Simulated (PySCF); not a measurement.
PySCF job for Ga(H)2(F)(MeCN) (C2H5FGaN), SMILES CC#N.[F][GaH2] (of its parts, which are bonded in the computed structure), neutral, multiplicity 1, TDDFT-PBE/def2-SVPD. Geometry: ωB97X-D3(BJ)/def2-SVP. The structure was generated by enumeration; whether it is a known compound was not checked.

```python
import numpy as np
from pyscf import gto, scf, dft, tdscf

mol = gto.M(
    atom='''
    Ga   -0.88240172    0.03168350   -0.87417846
    H    -0.85403951   -1.39103291   -1.53288013
    H    -2.11181751    0.72815309   -0.19435210
    F     0.28115506    1.17492807   -1.59072343
    C     2.02060439   -0.61723388    2.85570715
    C     1.08053871   -0.46770138    1.74888318
    N     0.34431564   -0.34595423    0.87379608
    H     2.00206097    0.28919249    3.47725686
    H     3.03380074   -0.76530191    2.45584681
    H     1.73698491   -1.48626054    3.46605732
    ''',
    basis='def2-SVPD',
    charge=0,
    spin=0,
    max_memory=1600,
    verbose=4,
)
mf = dft.RKS(mol, xc='pbe').density_fit(auxbasis='def2-universal-jkfit')
mf.grids.level = 3
mf.conv_tol = 1e-9
mf.max_cycle = 100
mf.kernel()
mf.grids = dft.Grids(mol).set(level=1).build(with_non0tab=True)  # coarser grid for the response kernel
td = tdscf.TDDFT(mf)
td.singlet = True
td.nstates = 10
td.conv_tol = 1e-4
td.positive_eig_threshold = 1e-6
td.kernel(x0=td.get_init_guess(mf, 15))
td.analyze()
tt = tdscf.TDA(mf)
tt.singlet = False
tt.nstates = 4
tt.conv_tol = 1e-4
tt.positive_eig_threshold = 1e-6
tt.kernel(x0=tt.get_init_guess(mf, 9))
tt.analyze(verbose=3)
```

Log of the run:

```
PySCF version 2.14.0

[INPUT] verbose = 4
[INPUT] num. atoms = 10
[INPUT] num. electrons = 64
[INPUT] charge = 0
[INPUT] spin (= nelec alpha-beta = 2S) = 0
[INPUT] symmetry False subgroup None
[INPUT] Mole.unit = angstrom
[INPUT] Symbol           X                Y                Z      unit          X                Y                Z       unit  Magmom
[INPUT]  1 Ga    -0.882401720000   0.031683500000  -0.874178460000 AA   -1.667497582645   0.059873137668  -1.651957873394 Bohr   0.0
[INPUT]  2 H     -0.854039510000  -1.391032910000  -1.532880130000 AA   -1.613900773458  -2.628671230157  -2.896723627488 Bohr   0.0
[INPUT]  3 H     -2.111817510000   0.728153090000  -0.194352100000 AA   -3.990756718961   1.376009916856  -0.367272240734 Bohr   0.0
[INPUT]  4 F      0.281155060000   1.174928070000  -1.590723430000 AA    0.531306061936   2.220292268364  -3.006031622629 Bohr   0.0
[INPUT]  5 C      2.020604390000  -0.617233880000   2.855707150000 AA    3.818388903194  -1.166402988003   5.396504405462 Bohr   0.0
[INPUT]  6 C      1.080538710000  -0.467701380000   1.748883180000 AA    2.041922228891  -0.883827516281   3.304910234058 Bohr   0.0
[INPUT]  7 N      0.344315640000  -0.345954230000   0.873796080000 AA    0.650662260004  -0.653758746335   1.651235279919 Bohr   0.0
[INPUT]  8 H      2.002060970000   0.289192490000   3.477256860000 AA    3.783346917981   0.546494603381   6.571063130165 Bohr   0.0
[INPUT]  9 H      3.033800740000  -0.765301910000   2.455846810000 AA    5.733052515103  -1.446211012507   4.640877874787 Bohr   0.0
[INPUT] 10 H      1.736984910000  -1.486260540000   3.466057320000 AA    3.282425762402  -2.808625370348   6.549899066844 Bohr   0.0

nuclear repulsion = 311.695906755646
number of shells = 67
number of NR pGTOs = 253
number of NR cGTOs = 161
basis = def2-SVPD
ecp = {}


[settings echo left out]
init E= -2157.34032724619
  HOMO = -0.305404806219467  LUMO = -0.0732621381504246  gap/eV = 6.31692
cycle= 1 E= -2157.58448734685  delta_E= -0.244  |g|= 0.969  |ddm|=  4.7
  HOMO = -0.0772703389279865  LUMO = -0.0515077449455703  gap/eV = 0.70104
cycle= 2 E= -2156.45172095546  delta_E= 1.13  |g|= 2.68  |ddm|= 3.44
  HOMO = -0.225147251683586  LUMO = -0.0534471156498828  gap/eV = 4.67220
cycle= 3 E= -2157.69310809759  delta_E= -1.24  |g|= 0.484  |ddm|= 2.62
  HOMO = -0.223302522235532  LUMO = -0.0665481722147281  gap/eV = 4.26550
cycle= 4 E= -2157.72901904333  delta_E= -0.0359  |g|= 0.12  |ddm|= 0.621
  HOMO = -0.231212646303164  LUMO = -0.0716922724967313  gap/eV = 4.34077
cycle= 5 E= -2157.73031914977  delta_E= -0.0013  |g|= 0.0621  |ddm|= 0.115
  HOMO = -0.230458545269339  LUMO = -0.0695939400387465  gap/eV = 4.37735
cycle= 6 E= -2157.73099506069  delta_E= -0.000676  |g|= 0.0262  |ddm|= 0.0562
  HOMO = -0.229769659431206  LUMO = -0.0684191277660935  gap/eV = 4.39057
cycle= 7 E= -2157.73114992293  delta_E= -0.000155  |g|= 0.00596  |ddm|= 0.0262
  HOMO = -0.229845802235856  LUMO = -0.0687243274403336  gap/eV = 4.38434
cycle= 8 E= -2157.73115674729  delta_E= -6.82e-06  |g|= 0.00133  |ddm|= 0.00612
  HOMO = -0.230021303392335  LUMO = -0.0686109228991311  gap/eV = 4.39220
cycle= 9 E= -2157.73115719325  delta_E= -4.46e-07  |g|= 0.000201  |ddm|= 0.0018
  HOMO = -0.23004031869196  LUMO = -0.0686104916505732  gap/eV = 4.39273
cycle= 10 E= -2157.73115720092  delta_E= -7.67e-09  |g|= 0.000106  |ddm|= 0.000455
  HOMO = -0.230029665689771  LUMO = -0.0686216116416255  gap/eV = 4.39214
cycle= 11 E= -2157.73115720368  delta_E= -2.75e-09  |g|= 2.55e-05  |ddm|= 0.000163
  HOMO = -0.230028338280542  LUMO = -0.0686185448924185  gap/eV = 4.39218
cycle= 12 E= -2157.73115720387  delta_E= -1.91e-10  |g|= 2.21e-06  |ddm|= 4.03e-05
  HOMO = -0.230028440953538  LUMO = -0.0686185378379483  gap/eV = 4.39219
Extra cycle  E= -2157.73115720386  delta_E= 8.64e-12  |g|= 2.52e-06  |ddm|= 7.49e-06
converged SCF energy = -2157.73115720386
tot grids = 40560
Overwritten attributes  positive_eig_threshold  of <class 'pyscf.tdscf.rks.CasidaTDDFT'>


******** <class 'pyscf.tdscf.rks.CasidaTDDFT'> for <class 'pyscf.df.df_jk.DFRKS'> ********
nstates = 10 singlet
deg_eia_thresh = 1.000e-03
wfnsym = None
conv_tol = 0.0001
eigh lindep = 1e-12
eigh level_shift = 0
eigh max_cycle = 100


Excitation energies (eV)
[4.40199421 4.58819791 5.3216256  5.5846187  5.65521728 5.97955991
 6.04989198 6.08556315 6.13760739 6.48655311]

** Singlet excitation energies and oscillator strengths **
Excited State   1:      4.40199 eV    281.65 nm  f=0.0001
      32 -> 33        0.70702
Excited State   2:      4.58820 eV    270.22 nm  f=0.0452
      32 -> 34        0.70450
Excited State   3:      5.32163 eV    232.98 nm  f=0.0012
      32 -> 35       -0.70703
Excited State   4:      5.58462 eV    222.01 nm  f=0.0035
      31 -> 33       -0.70545
Excited State   5:      5.65522 eV    219.24 nm  f=0.0002
      31 -> 34       -0.70537
Excited State   6:      5.97956 eV    207.35 nm  f=0.0008
      30 -> 33       -0.70586
Excited State   7:      6.04989 eV    204.94 nm  f=0.0054
      29 -> 33        0.49651
      30 -> 34        0.50082
Excited State   8:      6.08556 eV    203.73 nm  f=0.0010
      29 -> 34        0.70317
Excited State   9:      6.13761 eV    202.01 nm  f=0.0630
      29 -> 33        0.49061
      30 -> 34       -0.49325
Excited State  10:      6.48655 eV    191.14 nm  f=0.0147
      31 -> 35        0.70133

** Transition electric dipole moments (AU) **
state          X           Y           Z        Dip. S.      Osc.
  1         0.0130     -0.0147     -0.0177      0.0007      0.0001
  2         0.4488     -0.0054      0.4476      0.4018      0.0452
  3         0.0439     -0.0739     -0.0460      0.0095      0.0012
  4        -0.1033      0.0188     -0.1201      0.0255      0.0035
  5         0.0127     -0.0324     -0.0233      0.0018      0.0002
  6         0.0339     -0.0509     -0.0379      0.0052      0.0008
  7        -0.1124     -0.1297      0.0841      0.0365      0.0054
  8         0.0346     -0.0596     -0.0459      0.0069      0.0010
  9         0.2881     -0.1785      0.5517      0.4193      0.0630
 10        -0.1571      0.0669     -0.2523      0.0928      0.0147

** Transition velocity dipole moments (imaginary part, AU) **
state          X           Y           Z        Dip. S.      Osc.
  1         0.0017     -0.0017     -0.0024      0.0000      0.0000
  2         0.0752     -0.0010      0.0751      0.0113      0.0447
  3         0.0090     -0.0152     -0.0094      0.0004      0.0014
  4        -0.0206      0.0048     -0.0254      0.0011      0.0035
  5         0.0035     -0.0081     -0.0058      0.0001      0.0004
  6         0.0074     -0.0111     -0.0083      0.0002      0.0008
  7        -0.0253     -0.0290      0.0186      0.0018      0.0055
  8         0.0079     -0.0136     -0.0104      0.0004      0.0011
  9         0.0637     -0.0403      0.1233      0.0209      0.0617
 10        -0.0378      0.0159     -0.0605      0.0053      0.0149

** Transition magnetic dipole moments (imaginary part, AU) **
state          X           Y           Z
  1        -0.2354     -0.0038     -0.2278
  2         0.0708     -0.1083     -0.0718
  3         0.1295      0.1676     -0.1442
  4         0.0540     -0.0830     -0.0536
  5        -0.0884     -0.0130     -0.0604
  6        -0.1029     -0.0120     -0.0932
  7         0.0139     -0.0441     -0.0178
  8         0.0003     -0.0730      0.0931
  9         0.0240     -0.0430     -0.0230
 10        -0.0092      0.0123      0.0070
Overwritten attributes  positive_eig_threshold  of <class 'pyscf.tdscf.rks.TDA'>


******** <class 'pyscf.tdscf.rks.TDA'> for <class 'pyscf.df.df_jk.DFRKS'> ********
nstates = 4 triplet
deg_eia_thresh = 1.000e-03
wfnsym = None
conv_tol = 0.0001
eigh lindep = 1e-12
eigh level_shift = 0
eigh max_cycle = 100


Excitation energies (eV)
[4.36661722 4.41657088 5.30678802 5.47449096]

** Triplet excitation energies and oscillator strengths **
Excited State   1:      4.36662 eV    283.94 nm  f=0.0000
Excited State   2:      4.41657 eV    280.73 nm  f=0.0000
Excited State   3:      5.30679 eV    233.63 nm  f=0.0000
Excited State   4:      5.47449 eV    226.48 nm  f=0.0000
```

Self-consistency was reached.
